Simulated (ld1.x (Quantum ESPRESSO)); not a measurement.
Cutoff test, lawrencium, RRKJ

| Item | Value |
| --- | --- |
| Element | lawrencium |
| Generator | ld1.x (Quantum ESPRESSO) 7.5 |
| Type | norm-conserving RRKJ (Kleinman–Bylander form) |
| Functional | PW91 |
| Relativity | scalar-relativistic |
| Frozen core | [Xe] 4f14 5d10 5f14 |
| Valence charge | 11 |
| Reference configuration | 6s2 6p6 6d1.5 7s1.5 7p0 |
| Partial waves | 6s (bound): rc 1.95 bohr; 6p (bound): rc 2.50 bohr; 6d (bound): rc 3.75 bohr |
| Local potential | all-electron potential smoothed inside 3.70 bohr (lloc = -2) |
| Core correction | Bessel-smoothed model core inside 0.90 bohr |

Occupied shells without a wave of their own: 7s. They enter only through the test configuration that unscreens the potential, and ld1.x also counts them in the model core charge.

The pseudo-atom Hamiltonian at the reference potential is diagonalised in spherical Bessel functions j_l(qr) that vanish at 20 bohr, with q² up to the cutoff. All-electron valence levels (Ry): 6s -5.2073, 7s -0.3844, 6p -2.1792, 7p -0.0873, 6d -0.0966.

**Question.** How do the lowest levels (Ry) of each channel move with the cutoff, and are there ghosts?

**Answer.**

```tsv
cutoff (Ry)	s #1	s #2	s #3	p #1	p #2	d #1	f #1	Σ f·Δε (mRy)
8	-5.0797	-0.2341	-0.0049	-2.0076	-0.0679	-0.0900	0.0861	1296.8
10	-5.0812	-0.2342	-0.0049	-2.1172	-0.0696	-0.0959	0.0861	627.3
15	-5.1260	-0.2346	-0.0049	-2.1778	-0.0704	-0.0966	0.0861	172.1
18	-5.1718	-0.2350	-0.0050	-2.1791	-0.0705	-0.0966	0.0861	72.3
25	-5.2021	-0.2353	-0.0050	-2.1792	-0.0705	-0.0966	0.0861	10.6
30	-5.2066	-0.2353	-0.0050	-2.1792	-0.0705	-0.0966	0.0861	1.5
40	-5.2071	-0.2353	-0.0050	-2.1792	-0.0705	-0.0966	0.0861	0.6
45	-5.2072	-0.2353	-0.0051	-2.1792	-0.0705	-0.0966	0.0861	0.3
400	-5.2073	-0.2353	-0.0051	-2.1792	-0.0705	-0.0966	0.0861	0.0
```

Result: no extra level below or beside the all-electron valence levels (s, p, d, f tested); 10 mRy is reached at 30 Ry and 1 mRy at 35 Ry.

The potential misses its own reference levels by up to 2.0 eV, so it is not fit for use. ld1.x takes every shell without a wave as core, so the model core holds the 7s electrons as well and exchange and correlation see them twice. This cancels in the reference configuration, but the file is broken for other ones, and its errors say nothing about a proper core correction. Its largest configuration-test error is +6011 meV.

The run behind this needed 2.3 s of wall time on one thread (processor not recorded).
